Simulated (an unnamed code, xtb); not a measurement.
One start, two levels: [TaCl4]+ (intended: SMILES [Cl][Ta+]([Cl])([Cl])[Cl]), every atom displaced at random, sigma 0.20 A.

```xyz
5

Ta     0.2009     0.0227     0.0456
Cl     0.1837     0.3136    -1.9501
Cl    -0.2051     1.9987     1.0443
Cl    -1.7875    -1.0036     0.3634
Cl     1.6080    -1.3313     0.4968
```
Charge +1, spin multiplicity 1.

With GFN2-xTB in xtb 6.7.1 the first stationary point (minimum) lies 19.0 kcal/mol below the start; the intended bonds are there; point group Td.

**Question.** What does PBE0/def2-TZVP with def2 ECPs, restricted (unnamed code) give from the same start?

**Answer.** The same connectivity: the first stationary point (minimum) lies 36.4 kcal/mol below the start; the intended bonds are there; point group Td.
Bonds (Å): Ta1–Cl2 2.209, Ta1–Cl3 2.209, Ta1–Cl4 2.209, Ta1–Cl5 2.209; angles (°): Cl2–Ta1–Cl3 109.5, Cl2–Ta1–Cl4 109.5, Cl2–Ta1–Cl5 109.5, Cl3–Ta1–Cl4 109.5, Cl3–Ta1–Cl5 109.5, Cl4–Ta1–Cl5 109.5. Spin–orbit coupling is left out, which matters for heavy atoms. Bonds are judged by distance (1.2 times the sum of covalent radii, 1.32 for bridging hydrogen, 1.5 where pieces are held stiffly; atoms across a flat four-ring of two O, N, S or halogen bridges, and doubly bridged s-block atoms, are not joined).
